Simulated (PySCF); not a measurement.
## Gas-phase acidity of 4-methylbenzotrifluoride

Molecule: 4-methylbenzotrifluoride, `Cc1ccc(C(F)(F)F)cc1` (C8H7F3). Non-hydrogen atoms are numbered in `[CH3:1][c:2]1[cH:3][cH:4][c:5]([C:6]([F:7])([F:8])[F:9])[cH:10][cH:11]1`. These are map numbers, not IUPAC locants.

These are calculated values, ωB97X-D3(BJ)/ma-def2-SVP in PySCF (grid level 2) at geometries from PBE0-D3(BJ)/ma-def2-SVP. Thermal corrections: GFN2-xTB frequencies, unscaled, ideal gas at 298.15 K and 1 bar, quasi-RRHO entropy. These were taken at the GFN2-xTB minima.

```csv
site,product,ΔH(acid) / kJ/mol,ΔG(acid) / kJ/mol,gas share
C1 (benzylic-type carbon),[CH2-]c1ccc(C(F)(F)F)cc1,1547,1518,> 99.9 %
C4 (aromatic carbon),Cc1c[c-]c(C(F)(F)F)cc1,1630,1597,< 0.1 %
C3 (aromatic carbon),Cc1[c-]cc(C(F)(F)F)cc1,1639,1606,< 0.1 %
```

ΔH and ΔG refer to AH → A⁻ + H⁺ in the gas phase. Shares are Boltzmann weights among the listed products; an error of 10 kJ/mol changes a ratio about 56-fold. Sites whose products fell apart, merged with another or lost in a GFN2-xTB screen aren't listed.

Of the listed sites C1 (benzylic-type carbon) is favoured in the gas phase, 79 kJ/mol ahead of C4 in free energy.

Measured values (NIST Chemistry WebBook, evaluated or the median of agreeing entries): deprotonation enthalpy (ΔH) 1536 kJ/mol (computed 1547, difference 11); gas-phase acidity (ΔG) 1505 kJ/mol (computed 1518, difference 13). These are compared with the most favourable site that keeps the skeleton.

Note: ma-def2-SVP is a small basis, whose errors can reach tens of kJ/mol; the order of C4 and C3 is undecided: the gaps lie inside the method's error (some 20 kJ/mol, one structure a species).

A run of the PySCF calculation behind this (18 atoms in its input) took 15 min of wall time on one thread of Arm Neoverse V1, with a peak memory of 1.1 GiB. The host was shared with other jobs, which can slow a run.
